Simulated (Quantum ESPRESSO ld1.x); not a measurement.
Ionisation ladder of plutonium, from Pu57+ to Pu63+. Each ion is in the ground configuration listed by NIST, and IE = E(next ion) - E(this ion). Method: scalar-relativistic Kohn-Sham, LDA (Slater exchange, Perdew-Wang correlation), spin-polarised, spherical densities, point nucleus; open shells are filled with parallel spins first; computed with ld1.x of Quantum ESPRESSO 7.5.

| species | configuration | E (hartree) | IE, Delta-SCF (eV) | IE, NIST (eV) | kind | error (eV) |
|---|---|---|---|---|---|---|
| Pu57+ | [Kr] 4d1 | -26994.907 | 3493.6 | 3527 | theory | -33.4 |
| Pu58+ | [Kr] | -26866.521 | 3930.5 | 3836 | theory | +94.5 |
| Pu59+ | [Ar] 3d10 4s2 4p5 | -26722.076 | 4006.4 | 3911 | theory | +95.4 |
| Pu60+ | [Ar] 3d10 4s2 4p4 | -26574.845 | 4081.3 | 3993 | theory | +88.3 |
| Pu61+ | [Ar] 3d10 4s2 4p3 | -26424.861 | 4175.6 | 4068 | theory | +107.6 |
| Pu62+ | [Ar] 3d10 4s2 4p2 | -26271.409 | 4252.8 | 4496 | theory | -243.2 |
| Pu63+ | [Ar] 3d10 4s2 4p1 | -26115.121 | 4329.0 | 4585 | theory | -256.0 |

Reference values: NIST Atomic Spectra Database (exp. = measured, semi-emp. = semi-empirical, theory = theoretical value adopted there). The ionisation energy per charge of the ion left behind rises most, in proportion, at Pu58+ ([Kr]), from 60.234 to 66.619 eV. Open shells are spherical and high-spin; term and fine-structure splittings are not resolved. Spin-orbit splitting is averaged out at the scalar-relativistic level.

Beside tabulated values, note that scalar-relativistic runs lack spin-orbit coupling.

Cost: 8 timed runs behind this needed 0.74 to 0.91 s of wall time each (median 0.8 s), on one thread of Intel Xeon at 2.6 GHz. The hosts were shared with other jobs, which can slow a run.
